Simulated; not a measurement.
Reaction (formal exchange of groups at a B–C bond): `ClC[BH][GeH3]` + `CCN` → `N[BH][GeH3]` + `CCCCl`

Calculated with an electronic-structure code (gas phase, PBE0-D4/def2-TZVP geometries, no zero-point term in ΔE). CBS: MP2 limit from def2 TZ/QZ plus the TZ coupled-cluster correction, frozen cores. Functionals use def2-TZVPP. For Ge outer-core shells are correlated without core-valence functions, which leaves a few kJ/mol of doubt a bond. Scalar relativity is left out up to krypton. Each species was taken in one conformer, which may not be the lowest. Close contacts that the SMILES don't draw, and that count in the energies: B···Cl 2.16 Å in `ClC[BH][GeH3]`.

| level | ΔE (kJ/mol) |
| --- | --- |
| LC-ωPBE | -181.0 |
| MP2/def2-QZVPP | -180.1 |

Question: What does CCSD(T)/CBS give? (An estimate is asked.)

Answer: the program gave: -179.4 kJ/mol. The listed levels differ from it by -1.6, -0.7 kJ/mol.

Largest T1 diagnostic among the species: 0.013.

From PBE to PBE0 (25 % exact exchange), in def2-TZVPP and without D4, ΔE moves by −3.5 kJ/mol. In def2-TZVPP, CCSD(T) changes the Hartree–Fock value by +14.5 kJ/mol (the triples alone add +3.0 kJ/mol) and MP2 changes it by +13.7 kJ/mol.

CCSD(T)/CBS has its own doubt, a few kJ/mol and more with outer-core shells, so smaller differences from it don't rank the levels.

Wall-clock times of runs on species here (9 to 11 atoms): LC-wPBE/def2-TZVPP single point (3 runs), 1.1 to 3.6 s each; PBE0-D4/def2-TZVP vibrational analysis (4 runs), 37 s to 3.3 min each. They ran on 2 to 4 threads of various AMD EPYC, Arm Neoverse and Intel Xeon processors (where recorded). Some hosts were shared, so the times are rough. The program was a development build.
